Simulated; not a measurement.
Species: C2N (charge 0, doublet). 
Geometry from a B3LYP-D3(BJ)/def2-TZVP optimisation:
```xyz
3

C      0.0000     0.0000    -1.3700
C      0.0000     0.0000    -0.0026
N      0.0000     0.0000     1.1765
```
Charge 0, spin multiplicity 2.

Property: vertical ionisation energy (to the singlet state of charge +1; each state is the SCF solution reached for its spin; the UHF <S^2> is 1.32 for the doublet (pure: 0.75); for the singlet the Hartree-Fock reference is unstable and T1 is 0.023; for the doublet T1 is 0.079), in eV. Cores are frozen in the correlated levels unless marked. UHF or UKS for open shells. Spin-orbit coupling is left out. No relativistic terms. 

| level | program | vertical ionisation energy (eV) |
|---|---|---|
| SVWN5/def2-TZVPD | unnamed code | 11.04 |
| PBE/def2-TZVPD | unnamed code | [?] |
| r2SCAN/def2-TZVPD | unnamed code | [?] |
| B3LYP/def2-TZVPD | unnamed code | 11.08 |
| PBE0/def2-TZVPD | unnamed code | 11.13 |
| BHLYP/def2-TZVPD | unnamed code | 11.19 |
| CAM-B3LYP/def2-TZVPD | unnamed code | 11.21 |
| wB97M-V/def2-TZVPD | unnamed code | 10.89 |
| wB97X-V/def2-TZVPD | unnamed code | 11.05 |
| CCSD/aug-cc-pVDZ | unnamed code | 10.71 |
| CCSD/aug-cc-pVTZ | unnamed code | [?] |

Problem. Fill in the missing entries.

Solution. 
- PBE/def2-TZVPD, vertical ionisation energy (eV): 10.91
- r2SCAN/def2-TZVPD, vertical ionisation energy (eV): 11.17
- CCSD/aug-cc-pVTZ, vertical ionisation energy (eV): 10.87
